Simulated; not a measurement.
Compare A (`[CH3][Ga]([F])[SH]`) with its isomer B (`[F][GaH][CH2]S`).

Isolated molecules relaxed with PBE0-D4/def2-TZVP; ΔE leaves out vibrations. CBS: MP2 limit from def2 TZ/QZ plus the TZ coupled-cluster correction, frozen cores. DFT in def2-TZVPP. B3LYP here is the variant with VWN-RPA as its local correlation; programs differ in this. For Ga outer-core shells are correlated without core-valence functions, which leaves a few kJ/mol of doubt a bond. Scalar relativity is left out up to krypton. Each species was taken in one conformer, which may not be the lowest. Close contacts that the SMILES don't draw, and that count in the energies: S···Ga 2.77 Å in `[F][GaH][CH2]S`.

Which isomer does CCSD(T)/CBS put lower? Give the gap. (Estimate.)

The program gave: A, by 156.3 kJ/mol.

Give E(B) − E(A) in kJ/mol with MP2/def2-TZVPP, B3LYP, r2SCAN-D4, CCSD(T)/def2-SVP, PBE0-D4, B3LYP-D4, B2PLYP. (Best estimate.)

The program gave: MP2/def2-TZVPP 158.8, B3LYP 158.0, r2SCAN-D4 155.5, CCSD(T)/def2-SVP 158.5, PBE0-D4 154.1, B3LYP-D4 154.9, B2PLYP 158.5. None reverses the order clearly.

Does the order hold for the free energy at 298.15 K (harmonic terms from PBE0-D4)? (An estimate is asked.)

Computed: Yes: G(B) − G(A) = +154.0 kJ/mol, for one conformer each. Modes under 60 cm⁻¹, often nearly free rotors, make the harmonic entropy too high.

Largest T1 diagnostic: 0.013.

The D4 term adds −3.1 kJ/mol with B3LYP and −1.4 kJ/mol with PBE0; it sums over pairs of atoms, weighted by their polarisabilities, and B3LYP, whose exchange is more repulsive, gets the larger term. From PBE to PBE0 (25 % exact exchange), in def2-TZVPP and without D4, E(B) − E(A) moves by +4.5 kJ/mol.

Wall times of runs on species here (8 atoms): PBE0-D4/def2-TZVPP single point (2 runs), 2.4 to 2.5 s each; r2SCAN-D4/def2-TZVPP single point (2 runs), 4 to 4.2 s each; CCSD(T)/def2-SVP single point (2 runs), 4.1 to 4.2 s each; PBE0-D4/def2-TZVP relaxation (2 runs), 67 to 90 s each; CCSD(T)/def2-TZVPP single point (2 runs), 82 to 84 s each; PBE0-D4/def2-TZVP vibrational analysis (2 runs), 93 s each. They ran on 4 threads of Arm Neoverse V1 (where recorded). Some hosts were shared with other jobs. The program was a development build.
